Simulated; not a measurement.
A made-up structure of CHBFSi (charge -1), closed shell:

F1  (1.138, -0.008, 1.204)
C2  (0.299, -0.476, 0.260)
B3  (-0.877, 0.417, -0.878)
Si4  (-0.235, -1.606, -0.442)
H5  (-0.469, 1.345, -0.335)
(Å)

It is relaxed with PBE-D4/def2-SVPD and then PBE0-D4/def2-TZVPD. Atoms count as bonded within 1.22 times the sum of their covalent radii (H–H: 0.88 Å). The end point is not checked to be a true minimum.

(1) Does its bonding change? (A judgement: the text doesn't fix the answer.)

## Answers

(1) Computed: No: no bond forms or breaks.

Where it ends: The first stage lowers the energy by 4.72 eV in 10 steps. It ends as CHBFSi ([F][C]1[BH][Si]1), total charge -1:
```
5
angstrom
F 1.3146 -0.2146 1.3653
C 0.3850 -0.3781 0.3623
B -0.4985 0.3852 -0.4810
Si -0.4338 -1.5910 -0.6506
H -0.9115 1.4704 -0.7878
```

Labels in which every atom is bracketed show which atoms are joined, not bond orders.

For scale, one of the runs: PBE0-D4/def2-TZVPD relaxation, 166 basis functions, launched by `dft run in.yaml --threads 2 --pin off --events-out ev --progress --plain --max-ram 4352MiB`. The run took about 36 s on 2 CPU threads of an Intel Xeon Platinum 8259CL (shared host).
